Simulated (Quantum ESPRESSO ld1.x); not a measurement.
The numbers below are computed, except where a source is named.
Fm18+, configuration [Hg] 5f2 (the NIST ground configuration). Code: ld1.x of Quantum ESPRESSO 7.5. Model: Dirac Kohn-Sham, PBEsol, spin-unpolarised, spherical densities, point nucleus; open shells are shared between the two j in proportion to 2j + 1.

Unscreened Slater integrals over Kohn-Sham orbitals (cm^-1). Large and small components are both included.

F0(5f7/2,5f7/2): 242200
F2(5f7/2,5f7/2): 126440
F4(5f7/2,5f7/2): 85642
F6(5f7/2,5f7/2): 64200
F0(5f7/2,5f5/2): 243680
F2(5f7/2,5f5/2): 127110
F4(5f7/2,5f5/2): 86068
G2(5f7/2,5f5/2): 126830
G4(5f7/2,5f5/2): 85906
G6(5f7/2,5f5/2): 64392
F0(5f7/2,6s1/2): 207280
G3(5f7/2,6s1/2): 52819
F0(5f7/2,5d5/2): 257760
F2(5f7/2,5d5/2): 133340
F4(5f7/2,5d5/2): 90169
G1(5f7/2,5d5/2): 165380
G3(5f7/2,5d5/2): 105110
G5(5f7/2,5d5/2): 76273
F0(5f7/2,5d3/2): 260870
F2(5f7/2,5d3/2): 133670
G3(5f7/2,5d3/2): 104180
G5(5f7/2,5d3/2): 75540
F0(5f5/2,5f5/2): 245190
F2(5f5/2,5f5/2): 127850
F4(5f5/2,5f5/2): 86560
F0(5f5/2,6s1/2): 208060
G3(5f5/2,6s1/2): 51462
F0(5f5/2,5d5/2): 259610
F2(5f5/2,5d5/2): 134630
F4(5f5/2,5d5/2): 91157
G1(5f5/2,5d5/2): 167090
G3(5f5/2,5d5/2): 106310
G5(5f5/2,5d5/2): 77150
F0(5f5/2,5d3/2): 262820
F2(5f5/2,5d3/2): 135120
G1(5f5/2,5d3/2): 167110
G3(5f5/2,5d3/2): 105940
F0(6s1/2,6s1/2): 188430
F0(6s1/2,5d5/2): 215530
G2(6s1/2,5d5/2): 39785
F0(6s1/2,5d3/2): 217090
G2(6s1/2,5d3/2): 35924
F0(5d5/2,5d5/2): 277650
F2(5d5/2,5d5/2): 147570
F4(5d5/2,5d5/2): 101590
F0(5d5/2,5d3/2): 281730
F2(5d5/2,5d3/2): 149410
G2(5d5/2,5d3/2): 148740
G4(5d5/2,5d3/2): 102430
F0(5d3/2,5d3/2): 286080
F2(5d3/2,5d3/2): 151770

Cost: the run behind this took 0.81 s on one thread (processor not recorded).
